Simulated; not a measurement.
Gas-phase electronic energies from the program, PBE0-D4/def2-TZVP geometries. CCSD(T)/CBS adds triple-zeta CCSD(T) − MP2 to the extrapolated MP2 energy (def2 sets, frozen cores). DFT in def2-TZVPP. One conformer a species, not always the lowest.

Reaction (cleavage of the B–Al bond): `[CH3][Al]([Cl])[BH]S` + CH₃NH₂ → `CNBS` + `[CH3][AlH][Cl]`

| level | ΔE (kJ/mol) | difference from CCSD(T)/CBS |
| --- | --- | --- |
| PBE-D4 | -132.6 | 4.4 |
| r2SCANh-D4 | -142.0 | -5.0 |
| r2SCAN0-D4 | -143.0 | -6.0 |
| CAM-B3LYP-D4 | -149.4 | -12.4 |
| r2SCAN0 | -143.7 | -6.7 |
| RPA@PBE/def2-TZVPP | -133.1 | 3.9 |
| HF/def2-SVP | -161.2 | -24.2 |
| CCSD(T)/def2-TZVPP | -138.0 | -1.0 |
| MP2/def2-QZVPP | -145.4 | -8.4 |
| CCSD/CBS(def2) | -139.0 | -2.0 |
| CCSD(T)/CBS | -137.0 | 0 |

Largest T1 diagnostic among the species: 0.013.

From BLYP to BHLYP (50 % exact exchange), in def2-TZVPP and without D4, ΔE moves by −8.3 kJ/mol. Leaving LDA and LC-ωPBE aside and taking each functional with its dispersion term where it has one, the values, not all of them listed here, spread over 18.1 kJ/mol, from B97M-V to PBE-D4. LDA lies −14.1 kJ/mol from PBE without D4.

CCSD(T)/CBS has its own doubt, a few kJ/mol and more with outer-core shells, so smaller differences from it don't rank the levels.

Wall-clock times of runs on species here (7 to 10 atoms): CCSD(T)/def2-SVP single point (4 runs), 0.6 to 6.5 s each; PBE0-D4/def2-TZVP vibrational analysis (4 runs), 25 s to 4.2 min each. They ran on 2 to 4 threads of Arm Neoverse N1 or Arm Neoverse V1 (where recorded). Some hosts were shared, so the times are rough. The program was a development build.
